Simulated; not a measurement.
Reactions of `N=C(O)[SiH2][SeH]`.

Program: an electronic-structure code. Geometries: PBE0-D4/def2-TZVP. ΔE: electronic, gas phase. CBS: MP2 limit from def2 TZ/QZ plus the TZ coupled-cluster correction, frozen cores. This one scheme is used for every species, atoms too. Functionals use def2-TZVPP. Open shells (•) are unrestricted, without spin–orbit coupling. Spin–orbit coupling would lower the free atoms: a little for C, O, Si; clearly for Se. For Ge, Se outer-core shells are correlated without core-valence functions, so the limit isn't a true one: a few kJ/mol of doubt a bond, and 10 to 20 or more in all where bonds break to atoms. Scalar relativity is left out up to krypton. One conformer a species, not always the lowest.

```
                                                                                  reaction  ωB97X-V (kJ/mol)  CCSD(T)/CBS(def2) (kJ/mol)
                                         `N=C(O)[SiH2][SeH]` + H₂ → `N=C[SiH2][SeH]` + H₂O               -29                         -42
`N=C(O)[SiH2][SeH]` + `[Cl][GeH]([Cl])[Cl]` → `[Cl][Ge]([Cl])([Cl])[SeH]` + `N=C(O)[SiH3]`               -10                         -10
                                     `N=C(O)[SiH2][SeH]` → C• + 5 H• + N• + O• + Se• + Si•              3477                        3463
                                  `N=C(O)[SiH2][SeH]` + CH₃OH → `COC(=N)O` + `[SiH3][SeH]`               -21                          -7
                                        `N=C(O)[SiH2][SeH]` + BH₃ → `B[SiH2]C(=N)O` + H₂Se                75                          80
                                     `N=C(O)[SiH2][SeH]` + H–F → `N=C(O)F` + `[SiH3][SeH]`                 4                          28
                                  `N=C(O)[SiH2][SeH]` + SiH₄ → `N=C(O)[SiH2][SiH3]` + H₂Se                42                          46
                                       `N=C(O)[SiH2][SeH]` + NH₃ → `N[SiH2][SeH]` + `N=CO`               -80                         -78
                                                    `N=C(O)[SiH2][SeH]` → `N[SiH]1OC[Se]1`              -197                        -202
                  `N=C(O)[SiH2][SeH]` + `O[SiH](O)O` → `O[Si](O)(O)[SeH]` + `N=C(O)[SiH3]`               -18                         -16
```

Largest T1 diagnostic: 0.015, for `N=C(O)[SiH2][SiH3]`.

Wall times of runs on species here (2 to 12 atoms): PBE0-D4/def2-TZVPP single point (23 runs), 0.05 to 7 s each; wB97X-V/def2-TZVPP single point (23 runs), 0.15 to 13 s each; PBE0-D4/def2-TZVP relaxation (23 runs), 0.15 to 92 s each; CCSD(T)/def2-TZVPP single point (23 runs), 0.1 s to 4.8 min each; PBE0-D4/def2-TZVP vibrational analysis (18 runs), 0.15 s to 2.7 min each. They ran on 2 to 4 threads of various AMD EPYC, Arm Neoverse and Intel Xeon processors (where recorded). Some hosts were shared, so the times are rough. The program was a development build.
